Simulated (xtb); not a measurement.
Someone meant to run GFN2-xTB (xtb) on C₄H₁₁Ge (SMILES CC(C)[CH2][GeH2]), doublet, geometry from GFN2-xTB, atoms displaced at random by about 0.06 Å a coordinate.

xtb was given this input:
```
$ xtb mol.xyz --gfn 2 --chrg 0 --uhf 1 --ohess --alpb methaol --json

# file mol.xyz
16

C     -2.22974358    -0.94257914     1.74106512
C     -1.14999737    -0.68061514     0.63338870
C     -1.93793639    -0.53001133    -0.76965925
C     -0.15347135     0.29712480     0.74429631
Ge     1.14157970     0.51525887    -0.60161342
H     -2.95609545    -1.64816129     1.56353549
H     -2.73757701     0.15269425     1.83354196
H     -1.48191673    -0.90558842     2.66822087
H     -0.70731891    -1.71593292     0.47522606
H     -2.36732503     0.32861565    -0.79411132
H     -1.25674466    -0.47911793    -1.58537882
H     -2.58569529    -1.25495477    -0.95734931
H      0.34437923     0.23898625     1.74986388
H     -0.58119888     1.40502016     0.90684247
H      2.51649055     1.21508844     0.17666674
H      1.92304284    -0.96683400    -0.60719866
```

What the program printed (banner, timings and long lists left out):

```
   ID    Z sym.   atoms
    1    6 C      1-4
    2   32 Ge     5
    3    1 H      6-16

           -------------------------------------------------
          |                Calculation Setup                |
           -------------------------------------------------

########################################################################
[ERROR] Program stopped due to fatal error
-2- Could not setup defaults
-1- solv_model_loadInternalParam: solvent: 'methaol' is not parametrized
########################################################################
```

**Question.** Diagnose this run.

**Answer.** The solvent name is misspelt. The program stops before any SCF cycle: `-1- solv_model_loadInternalParam: solvent: 'methaol' is not parametrized`. Mend: a solvent from the ALPB list, or none as in the mended run.
```diff
-$ xtb mol.xyz --gfn 2 --chrg 0 --uhf 1 --ohess --alpb methaol --json
+$ xtb mol.xyz --gfn 2 --chrg 0 --uhf 1 --ohess --json
```
The mended run converges to -16.04796 Eh.
